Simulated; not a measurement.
Initial-state core-level shifts of neutral bohrium when its valence configuration changes from [Rn] 5f14 6d5 7s2. All-electron calculation, Dirac Kohn-Sham, PBE, spin-unpolarised, spherical densities, point nucleus; open shells fill j = l - 1/2 first. Program: a radial shooting solver on a logarithmic mesh with Libxc functionals. Shifts are changes of the shell-averaged eigenvalues in eV (positive: less bound).

| valence | 1s | 3s | 4s | 5d |
|---|---|---|---|---|
| 5f14 6d5 7s1 7p1 | -1.250 | -1.233 | -1.238 | -1.233 |
| 5f14 6d4.5 7s1.5 7p1 | -1.767 | -1.809 | -1.810 | -1.813 |
| 5f14 6d4.5 7s2 7p0.5 | -1.145 | -1.193 | -1.193 | -1.198 |
| 5f13.5 6d5.5 7s2 | -3.451 | -3.977 | -3.918 | -3.382 |
| 5f13 6d6 7s2 | -6.940 | -8.012 | -7.886 | -6.775 |
| 5f12 6d5 7s2 7p2 | -19.360 | -21.836 | -21.535 | -19.139 |
| 5f13 6d5.5 7s1.5 7p1 | -8.799 | -9.916 | -9.791 | -8.679 |
| 5f14 6d6 7s1 | +0.855 | +0.963 | +0.958 | +0.976 |
| 5f13.5 6d5 7s2 7p0.5 | -4.642 | -5.219 | -5.159 | -4.627 |

Time and hardware: 10 timed runs behind this took 0.23 to 0.26 s of wall time each (median 0.24 s), on one thread (processor not recorded).
